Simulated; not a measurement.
`[GeH3][CH]1O[SiH2]O1` → `C1O[SiH2]O1` + `[GeH2]`  (germylene formation by 1,1-elimination)

Gas-phase electronic energies from the program, PBE0-D4/def2-TZVP geometries. CCSD(T)/CBS is the MP2 limit (def2-TZVPP, def2-QZVPP) plus CCSD(T) − MP2 in def2-TZVPP, frozen cores. Functionals use def2-TZVPP. B3LYP here is the variant with VWN-RPA as its local correlation; programs differ in this. For Ge outer-core shells are correlated without core-valence functions, which leaves a few kJ/mol of doubt a bond. Scalar relativity is left out up to krypton.

```csv
level,ΔE (kcal/mol),difference from CCSD(T)/CBS
PBE-D4,33.5,-0.1
r2SCAN-D4,36.5,2.9
PBE0-D4,34.5,0.9
B3LYP-D4,29.8,-3.8
ωB97X-V,34.4,0.8
B2PLYP,30.7,-2.9
PBE,31.3,-2.3
r2SCAN,35.9,2.3
B3LYP,26.2,-7.4
HF/def2-TZVPP,23.7,-9.9
MP2/def2-TZVPP,38.0,4.4
SCS-MP2/def2-TZVPP,34.3,0.7
CCSD/def2-TZVPP,32.7,-0.9
MP2/def2-QZVPP,37.5,3.9
MP2/CBS(def2),37.3,3.7
CCSD/CBS(def2),31.9,-1.7
CCSD(T)/CBS,33.6,0
```

Largest T1 diagnostic among the species: 0.013.

In def2-TZVPP, CCSD(T) changes the Hartree–Fock value by +10.7 kcal/mol (the triples alone add +1.7 kcal/mol) and MP2 changes it by +14.3 kcal/mol. The D4 term adds +3.7 kcal/mol with B3LYP and +2.0 kcal/mol with PBE0; it sums over pairs of atoms, weighted by their polarisabilities, and B3LYP, whose exchange is more repulsive, gets the larger term.

CCSD(T)/CBS has its own doubt, a few kJ/mol and more with outer-core shells, so smaller differences from it don't rank the levels.

Wall-clock times of runs on species here (3 to 11 atoms): PBE-D4/def2-TZVPP single point (3 runs), 0.6 to 3.2 s each on 2 to 4 threads; r2SCAN-D4/def2-TZVPP single point (3 runs), 1.2 to 7 s each on 2 to 4 threads; PBE0-D4/def2-TZVP relaxation (3 runs), 2.7 to 37 s each on 2 to 4 threads; PBE0-D4/def2-TZVP vibrational analysis (2 runs), 3 to 49 s each on 2 threads. The processor was Arm Neoverse V2 (where recorded). Some hosts were shared with other jobs. The program was a development build.
